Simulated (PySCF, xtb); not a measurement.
C2H4OSe, SMILES C1OC[Se]1.

GFN2-xTB in xtb at its own geometry gives an orbital gap of 2.72 eV and a dipole moment of 0.99 D.

Coordinates come from a PBE-D3(BJ)/def2-SVP optimisation. This is a generated structure with no PubChem entry under its InChIKey; it may be hypothetical.

Task: What does PBE0/def2-TZVP in PySCF give? (The exact figures need the calculation; the answer reports its results.)

Result: gap 5.26 eV (levels -6.39 and -1.13 eV), dipole 0.12 D.
